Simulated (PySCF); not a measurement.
How do the members of this family differ from one of them?

PySCF, wB97X-D/def2-SVPD, density fitting, gas phase; each molecule at its own PBE0-D3(BJ)/def2-SVP geometry, one conformer. Singlet excitations by full TDDFT with frozen cores, triplets by Tamm–Dancoff TDDFT and ionisation energies by ΔSCF, from the lowest of the holes tried. 

Torsions of the conformers computed, which needn't be the lowest (atom-mapped SMILES):
- `[CH3:1][C:2]#[C:3][P:4]([CH3:5])[CH2:6][CH2:7][C:8]#[N:9]`: C3–P4–C6–C7 -68°, P4–C6–C7–C8 180°
- `[CH3:1][C:2]#[C:3][P:4]([CH3:5])[SiH:6]([CH3:7])[CH3:8]`: C3–P4–Si6–C7 63°
- `[CH3:1][C:2]#[C:3][P:4]([CH3:5])[c:6]1[cH:7][cH:8][cH:9][s:10]1`: C3–P4–C6–C7 -12°
- `[CH3:1][C:2]#[C:3][P:4]([CH2:5][CH3:6])[C:7]([CH3:8])=[O:9]`: C3–P4–C5–C6 -74°, C3–P4–C7–C8 46°
- `[CH3:1][C:2]#[C:3][P:4]([CH3:5])[CH2:6][C:7]([F:8])([F:9])[F:10]`: C3–P4–C6–C7 -178°, P4–C6–C7–F8 -55°
- `[CH3:1][C:2]#[C:3][P:4]([CH2:5][CH3:6])[CH2:7][PH2:8]`: C3–P4–C5–C6 -70°, C3–P4–C7–P8 69°, H–P8–C7–P4 44°, H–P8–C7–P4 -50°

Reference: `CC#CP(C)CCC#N`, with HOMO energy -8.54 eV, LUMO energy 1.50 eV, lowest singlet excitation 5.26 eV, lowest triplet excitation 4.76 eV, mean polarisability 115.8 au, dipole moment 4.44 D and vertical ionisation energy 8.64 eV.

Changes against it:

```
         molecule  Δ HOMO energy (eV)  Δ LUMO energy (eV)  Δ lowest singlet excitation (eV)  Δ lowest triplet excitation (eV)  Δ mean polarisability (au)  Δ dipole moment (D)  Δ vertical ionisation energy (eV)
  CC#CP(CC)C(C)=O               +0.41               -0.53                             -1.30                             -1.38                        +0.7                -1.04                              -0.43
CC#CP(C)CC(F)(F)F               +0.03               +0.21                             +0.06                             +0.05                       -13.3                -0.80                              +0.01
      CC#CP(CC)CP               +0.37               +0.21                             -0.03                             -0.04                       +12.0                -2.40                              -0.43
```

Rows whose labels were lost:

```
row  Δ HOMO energy (eV)  Δ LUMO energy (eV)  Δ lowest singlet excitation (eV)  Δ lowest triplet excitation (eV)  Δ mean polarisability (au)  Δ dipole moment (D)  Δ vertical ionisation energy (eV)
  P               +0.69               +0.30                             -0.26                             -0.17                       +14.6                -3.28                              -0.76
  Q               +0.50               -0.54                             -0.30                             -1.13                       +23.2                -2.13                              -0.60
```

Q: Which row belongs to which of `CC#CP(C)[SiH](C)C` and `CC#CP(C)c1cccs1`?

A: P = `CC#CP(C)[SiH](C)C` and Q = `CC#CP(C)c1cccs1`. P and Q are told apart most clearly by the lowest triplet excitation (-0.17 against -1.13 eV).

Q: Which row has the smallest HOMO–LUMO gap and which the largest, and does the HOMO or the LUMO shift more there?

A: Smallest, counted from the reference: Q, -1.04 eV (HOMO +0.50, LUMO -0.54), the larger shift being that of neither alone. Largest: `CC#CP(C)CC(F)(F)F`, +0.18 eV (HOMO +0.03, LUMO +0.21), the larger shift being that of the LUMO.

Run times: 6 timed runs behind this (TDDFT wB97X-D/def2-SVPD; inputs of 18 to 21 atoms) took 2.1 to 5.1 min of wall time each (median 3.5 min), on one thread of various AMD EPYC, Arm Neoverse and Intel Xeon processors. The hosts were shared with other jobs, which can slow a run.
